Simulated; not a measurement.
The numbers are results of PBE0-D3(BJ)/def2-TZVP // B3LYP-D3(BJ)/def2-SVP, not measurements. All species are isolated molecules in the gas phase. One relaxed conformer stands for a flexible species; it need not be the lowest.  In the def2 sets, heavy atoms carry core potentials.

Reference species (SMILES): `[CH3][Sb]([OH])[OH]` (O–Sb–O–H torsion -90°, O–Sb–O–H torsion -51°) (neutral, multiplicity 1).

The HOMO is -7.36 eV and the HOMO–LUMO gap comes out as 6.62 eV. The vertical ionisation energy (Delta-SCF) is 9.42 eV.

After one change: the HOMO rises by 0.59 eV; the HOMO–LUMO gap drops by 0.58 eV; the vertical ionisation energy (Delta-SCF) falls by 0.90 eV.

Task: What was changed between the two runs? The new species is one of these.
A. `[OH][Sb]([OH])[CH2]C(F)(F)F`
B. `C[CH2][Sb]([OH])[OH]`
C. `C[C](C)(C)[Sb]([OH])[OH]`
D. `C=CC[CH2][Sb]([OH])[OH]`

Result: C, `C[C](C)(C)[Sb]([OH])[OH]`
